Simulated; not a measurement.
Program: an electronic-structure code. Geometries: PBE0-D4/def2-TZVP. ΔE: electronic, gas phase. CCSD(T)/CBS is the MP2 limit (def2-TZVPP, def2-QZVPP) plus CCSD(T) − MP2 in def2-TZVPP, frozen cores. This one scheme is used for every species. DFT in def2-TZVPP. def2 core potentials past Kr. For Sn outer-core shells are correlated without core-valence functions, which leaves a few kJ/mol of doubt a bond. One conformer a species, not always the lowest.

`C[SiH2][AlH][OH]` + `[SnH4]` → `C[SiH2][AlH][SnH3]` + H₂O  (formal exchange of groups at the Al–O bond)

| level | ΔE (kJ/mol) |
| --- | --- |
| r2SCAN-D4 | 96.1 |
| PBE0-D4 | 81.7 |
| PBE | 84.6 |
| SCS-MP2/def2-TZVPP | 102.8 |
| HF/def2-QZVPP | 111.3 |
| MP2/def2-QZVPP | 93.0 |
| SCS-MP2/def2-QZVPP | 98.5 |
| CCSD/CBS(def2) | 88.8 |

What does CCSD(T)/CBS give? (Best estimate.)

Computed: +87.1 kJ/mol. The listed levels differ from it by 9.0, -5.4, -2.5, 15.7, 24.2, 5.9, 11.4, 1.7 kJ/mol.

Largest T1 diagnostic among the species: 0.013.

The D4 term adds −5.4 kJ/mol with B3LYP and −3.4 kJ/mol with PBE0; it sums over pairs of atoms, weighted by their polarisabilities, and B3LYP, whose exchange is more repulsive, gets the larger term. In def2-TZVPP, CCSD(T) changes the Hartree–Fock value by −14.4 kJ/mol (the triples alone add −1.7 kJ/mol) and MP2 changes it by −12.6 kJ/mol.

B3LYP here is the variant with VWN-RPA as its local correlation; programs differ in this.

CCSD(T)/CBS has its own doubt, a few kJ/mol and more with outer-core shells, so smaller differences from it don't rank the levels.

Wall-clock times of runs on species here (3 to 13 atoms): PBE0-D4/def2-TZVPP single point (4 runs), 0.2 to 4.4 s each; CCSD(T)/def2-TZVPP single point (4 runs), 0.3 s to 5.2 min each. They ran on 2 to 4 threads of various AMD EPYC, Arm Neoverse and Intel Xeon processors (where recorded). Some hosts were shared with other jobs. The program was a development build.
